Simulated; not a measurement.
Q: These are the eigenvalues of the occupied orbitals of an atom or ion with whole-number occupations (eV). Calculated with a radial shooting solver on a logarithmic mesh with Libxc functionals: Dirac Kohn-Sham, OLYP, spin-unpolarised, spherical densities, finite nucleus; Fermi nuclear charge, rms radius of each element as measured or else 0.836 A^(1/3) + 0.57 fm.

1s1/2: -103933.4
2s1/2: -19125.72
2p1/2: -18431.56
2p3/2: -15357.37
3s1/2: -4776.531
3p1/2: -4458.336
3p3/2: -3758.348
3d3/2: -3241.469
3d5/2: -3096.105
4s1/2: -1203.262
4p1/2: -1061.367
4p3/2: -882.9203
4d3/2: -653.2087
4d5/2: -620.0030
4f5/2: -318.9541
4f7/2: -310.6804
5s1/2: -282.7458
5p1/2: -229.7669
5p3/2: -190.3674
5d3/2: -112.9365
5d5/2: -107.2431
6p1/2: -56.5971
6p3/2: -49.5928

Which element is it, and in what charge state? The configuration may be excited. Open shells, if any, are shared by 2j + 1.

A: Z = 88, radium, charge +4: Ra4+ in [Xe] 4f14 5d10 6p6. The list shows which subshells hold electrons but not how many an open one holds; the 1s level, -3819.5 hartree, gives Z - s = 87.4 by -(Z - s)^2/2, which with screening and relativity narrows Z to a few neighbours, and the depths of the outer levels then fix element, charge and occupations together.

Run time: the run behind this took 0.26 s on one thread (processor not recorded).
